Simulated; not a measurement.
Results of a calculation; reference values are marked as such.
All-electron atom: the einsteinium ion Es2+ in [Rn] 5f11.

Level of theory: scalar-relativistic Kohn-Sham, Slater X-alpha with alpha = 0.92, spin-polarised, spherical densities, point nucleus; open shells are filled with parallel spins first (spin-orbit coupling, left out, can overturn this in heavy ions) (a radial shooting solver on a logarithmic mesh with Libxc functionals).

Energy parts (eV):
total: -925211.56
kinetic: 1130161.08
electron-nucleus: -2376306.54
Hartree: 340330.17
exchange: -19396.27

Orbitals (lengths in bohr, moments of r in powers of bohr; r(max) is where P^2 peaks):
1s down: occ. 1; eigenvalue (eV) -139744.2; <1/r> 142.0; r(max) 0.007029; <r^2> 0.0002099
1s up: occ. 1; eigenvalue (eV) -139744.2; <1/r> 142.0; r(max) 0.007029; <r^2> 0.0002099
2s up: occ. 1; eigenvalue (eV) -26973.39; <1/r> 33.51; r(max) 0.04281; <r^2> 0.003102
2s down: occ. 1; eigenvalue (eV) -26973.36; <1/r> 33.51; r(max) 0.04281; <r^2> 0.003102
2p up: occ. 3; eigenvalue (eV) -21752.93; <1/r> 26.61; r(max) 0.03749; <r^2> 0.002904
2p down: occ. 3; eigenvalue (eV) -21752.90; <1/r> 26.61; r(max) 0.03749; <r^2> 0.002904
3s up: occ. 1; eigenvalue (eV) -6998.111; <1/r> 12.25; r(max) 0.1218; <r^2> 0.01989
3s down: occ. 1; eigenvalue (eV) -6997.515; <1/r> 12.25; r(max) 0.1218; <r^2> 0.01989
3p up: occ. 3; eigenvalue (eV) -5573.407; <1/r> 10.34; r(max) 0.1266; <r^2> 0.02205
3p down: occ. 3; eigenvalue (eV) -5572.781; <1/r> 10.34; r(max) 0.1266; <r^2> 0.02205
3d up: occ. 5; eigenvalue (eV) -4487.082; <1/r> 9.507; r(max) 0.1038; <r^2> 0.01847
3d down: occ. 5; eigenvalue (eV) -4486.573; <1/r> 9.508; r(max) 0.1038; <r^2> 0.01847
4s up: occ. 1; eigenvalue (eV) -1876.774; <1/r> 5.373; r(max) 0.2700; <r^2> 0.09013
4s down: occ. 1; eigenvalue (eV) -1876.336; <1/r> 5.372; r(max) 0.2700; <r^2> 0.09013
4p up: occ. 3; eigenvalue (eV) -1412.173; <1/r> 4.617; r(max) 0.2924; <r^2> 0.1076
4p down: occ. 3; eigenvalue (eV) -1411.762; <1/r> 4.617; r(max) 0.2924; <r^2> 0.1075
4d up: occ. 5; eigenvalue (eV) -997.2958; <1/r> 4.170; r(max) 0.2945; <r^2> 0.1160
4d down: occ. 5; eigenvalue (eV) -996.8392; <1/r> 4.170; r(max) 0.2946; <r^2> 0.1160
4f up: occ. 7; eigenvalue (eV) -574.9470; <1/r> 3.836; r(max) 0.2517; <r^2> 0.1097
4f down: occ. 7; eigenvalue (eV) -574.3142; <1/r> 3.836; r(max) 0.2517; <r^2> 0.1096
5s up: occ. 1; eigenvalue (eV) -444.8396; <1/r> 2.484; r(max) 0.5495; <r^2> 0.3682
5s down: occ. 1; eigenvalue (eV) -442.8710; <1/r> 2.489; r(max) 0.5490; <r^2> 0.3673
5p up: occ. 3; eigenvalue (eV) -295.9630; <1/r> 2.110; r(max) 0.6151; <r^2> 0.4753
5p down: occ. 3; eigenvalue (eV) -293.5364; <1/r> 2.114; r(max) 0.6144; <r^2> 0.4739
5d up: occ. 5; eigenvalue (eV) -154.0792; <1/r> 1.774; r(max) 0.6855; <r^2> 0.6404
5d down: occ. 5; eigenvalue (eV) -151.3244; <1/r> 1.777; r(max) 0.6843; <r^2> 0.6391
6s up: occ. 1; eigenvalue (eV) -77.9976; <1/r> 1.058; r(max) 1.150; <r^2> 1.762
6s down: occ. 1; eigenvalue (eV) -75.5914; <1/r> 1.050; r(max) 1.153; <r^2> 1.786
6p up: occ. 3; eigenvalue (eV) -42.9847; <1/r> 0.8195; r(max) 1.395; <r^2> 2.793
6p down: occ. 3; eigenvalue (eV) -41.2817; <1/r> 0.8072; r(max) 1.406; <r^2> 2.870
5f up: occ. 7; eigenvalue (eV) -24.7393; <1/r> 1.226; r(max) 0.8324; <r^2> 1.426
5f down: occ. 4; eigenvalue (eV) -22.1052; <1/r> 1.212; r(max) 0.8320; <r^2> 1.494

The highest occupied level is 5f down at -22.105 eV. Spin moment in Bohr magnetons: 3. Summed over all electrons, <r^2> = 50.37 bohr^2, which gives a Langevin (diamagnetic) susceptibility term of -39.9 x 10^-6 cm^3/mol. The density falls to 0.001 e/bohr^3 at r = 3.40 bohr. For comparison, the ionisation energy in NIST's Atomic Spectra Database is 22.7 eV (semi-empirical). In exact Kohn-Sham theory the highest level is minus the ionisation energy, but local and semilocal functionals leave it too shallow, through self-interaction and a potential that decays too fast; potentials with the right tail come closer.

Time and hardware: the run behind this took 0.47 s (wall time) on one thread (processor not recorded).
